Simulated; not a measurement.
Reactions of GeH₄O₂ (`[OH][GeH2][OH]`).

Calculated with an electronic-structure code (gas phase, PBE0-D4/def2-TZVP geometries, no zero-point term in ΔE). CCSD(T)/CBS adds triple-zeta CCSD(T) − MP2 to the extrapolated MP2 energy (def2 sets, frozen cores). This one scheme is used for every species, atoms too. DFT in def2-TZVPP. No spin–orbit coupling; open shells (•) take unrestricted orbitals. Spin–orbit coupling would lower the free atoms: a little for F, O; clearly for Ge. def2 core potentials past Kr. For Ge, Te outer-core shells are correlated without core-valence functions, so the limit isn't a true one: a few kJ/mol of doubt a bond, and 10 to 20 or more in all where bonds break to atoms. Scalar relativity is left out up to krypton. One conformer a species, not always the lowest.

| reaction | CCSD(T)/CBS(def2) (kcal/mol) |
| --- | --- |
| `[OH][GeH2][OH]` + `C[SiH](O)O` → `C[SiH](O)[O][GeH2][OH]` + H₂O | -6.6 |
| `[OH][GeH2][OH]` + `NCF` → `[OH][GeH2][NH]CF` + H₂O | ? |
| `[OH][GeH2][OH]` + `N[SiH](O)Cl` → `[OH][GeH2][NH][SiH](O)Cl` + H₂O | -0.5 |
| `[OH][GeH2][OH]` + F• → `[O][GeH2][OH]`• + H–F | ? |
| `[OH][GeH2][OH]` + H₂Te → `[OH][GeH2][TeH]` + H₂O | ? |
| `[OH][GeH2][OH]` → H• + `[O][GeH2][OH]`• | 125.0 |
| `[OH][GeH2][OH]` + `O[SiH3]` → `[OH][GeH2][O][SiH3]` + H₂O | -5.5 |
| `[OH][GeH2][OH]` → `[OH][GeH]` + H₂O | 32.5 |
| `[OH][GeH2][OH]` + `C[SiH3]` → `C[SiH2][GeH2][OH]` + H₂O | 6.2 |
| `[OH][GeH2][OH]` → Ge• + 4 H• + 2 O• | 550.9 |

**Question.** Fill in the missing values. (An estimate is asked.)

**Answer.** Computed: `[OH][GeH2][OH]` + `NCF` → `[OH][GeH2][NH]CF` + H₂O: +3.2 kcal/mol; `[OH][GeH2][OH]` + F• → `[O][GeH2][OH]`• + H–F: -17.4 kcal/mol; `[OH][GeH2][OH]` + H₂Te → `[OH][GeH2][TeH]` + H₂O: -8.5 kcal/mol.

Largest T1 diagnostic: 0.016, for `[OH][GeH]`.

Wall times of runs on species here (2 to 14 atoms): PBE0-D4/def2-TZVPP single point (17 runs), 0.15 to 21 s each on 2 to 4 threads, plus one NVIDIA H100 GPU for 2 of the runs; PBE0-D4/def2-TZVP vibrational analysis (14 runs), 0.8 s to 5.6 min each on 2 to 4 threads. They ran on various AMD EPYC, Arm Neoverse and Intel Xeon processors (where recorded). Some hosts and some GPUs were shared, so the times are rough. The program was a development build.
